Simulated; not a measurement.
```yaml
crystal:
  periodic: [false, false, false]
  atoms:
    - {symbol: B, position_ang: [0.145842, 0.441187, -0.290463]}
    - {symbol: B, position_ang: [-1.331448, -0.111694, 0.445892]}
    - {symbol: B, position_ang: [0.115504, 0.033507, 1.403254]}
    - {symbol: B, position_ang: [-0.515638, -1.542069, 1.014729]}
    - {symbol: B, position_ang: [-0.483316, -1.135685, -0.678562]}
    - {symbol: B, position_ang: [0.962406, -0.989744, 0.279253]}
    - {symbol: C, position_ang: [0.584294, 1.744780, -1.147963]}
    - {symbol: H, position_ang: [1.620998, 1.668427, -1.533807]}
    - {symbol: H, position_ang: [0.539865, 2.678187, -0.550604]}
    - {symbol: H, position_ang: [-0.067055, 1.908132, -2.030904]}
    - {symbol: H, position_ang: [-2.475041, 0.330518, 0.526359]}
    - {symbol: H, position_ang: [0.417626, 0.628492, 2.434949]}
    - {symbol: H, position_ang: [-0.845899, -2.529066, 1.664098]}
    - {symbol: H, position_ang: [-0.780115, -1.711457, -1.722656]}
    - {symbol: H, position_ang: [2.111967, -1.413516, 0.186414]}
basis:
  gaussian: {orbitals: def2-TZVPP, fitting: {mean_field: cc-pVTZ-jkfit}}
total_charge: -2
hamiltonian: {xc: {name: PBE0}, dispersion: d4}
scf: {omitted_lower_state_checks: [starts]}
output: {forces: true}
```

```sh
$ dft run in.yaml --threads 4 --pin off --events-out ev --progress --plain --max-ram 4787MiB
```

It prints (some lines left out):

```
Functional definition: PBE0
793 factors; integrals over basis functions are off by at most 7.0e-1 eV
mean field evaluation 1: about -5212.9770 eV, gradient 4.7e1 eV
mean field evaluation 2: about -5201.5391 eV, gradient 7.7e1 eV
mean field evaluation 4: about -5219.4074 eV, gradient 4.2e0 eV
mean field evaluation 8: about -5219.4382 eV, gradient 7.9e-2 eV
mean field -5219.43820071 eV, -191.8108160139 hartree, gradient 5.6e-5 eV, S^2 0.000000; 0 other end points of the search recorded, 0 dependent functions left out
reference -5219.43824159 eV, -191.8108175160 hartree; 23, 23 occupied and 306, 306 virtual orbitals, 793 factors
Total energy: -5219.84265983 eV, -191.8256796122 hartree
Atom 0 at     0.145842     0.441187    -0.290463 Å, force    -0.052912    -0.133341     0.087114 eV/Å
Atom 1 at    -1.331448    -0.111694     0.445892 Å, force     0.096290    -0.037465    -0.006229 eV/Å
Atom 2 at     0.115504     0.033507     1.403254 Å, force    -0.023730    -0.044755    -0.085645 eV/Å
Atom 3 at    -0.515638    -1.542069     1.014729 Å, force     0.029416     0.082770    -0.054838 eV/Å
Atom 4 at    -0.483316    -1.135685    -0.678562 Å, force     0.024370     0.048432     0.084151 eV/Å
Atom 5 at     0.962406    -0.989744     0.279253 Å, force    -0.093043     0.039798     0.004621 eV/Å
Atom 6 at     0.584294     1.744780    -1.147963 Å, force     0.030864     0.122731    -0.081871 eV/Å
Atom 7 at     1.620998     1.668427    -1.533807 Å, force    -0.251731     0.014706     0.097296 eV/Å
Atom 8 at     0.539865     2.678187    -0.550604 Å, force     0.012403    -0.236434    -0.143183 eV/Å
Atom 9 at    -0.067055     1.908132    -2.030904 Å, force     0.162902    -0.048071     0.224628 eV/Å
Atom 10 at    -2.475041     0.330518     0.526359 Å, force     0.232065    -0.087540    -0.017355 eV/Å
Atom 11 at     0.417626     0.628492     2.434949 Å, force    -0.060136    -0.119695    -0.208589 eV/Å
Atom 12 at    -0.845899    -2.529066     1.664098 Å, force     0.064581     0.195329    -0.128454 eV/Å
Atom 13 at    -0.780115    -1.711457    -1.722656 Å, force     0.060973     0.116956     0.209975 eV/Å
Atom 14 at     2.111967    -1.413516     0.186414 Å, force    -0.232314     0.086578     0.018380 eV/Å
Dipole moment:     0.269747     0.798176    -0.524955 e Å
Checks for a lower state left out: starts
```

It took 10 s on 4 threads of Intel Xeon on a shared host, peak host memory 0.73 GiB.

A multiply charged anion in the gas phase is held together partly by the finite basis. The highest occupied level of an anion often lies above zero with these methods, and sets without diffuse functions describe the outer electron poorly.

The dipole of an ion depends on the origin.
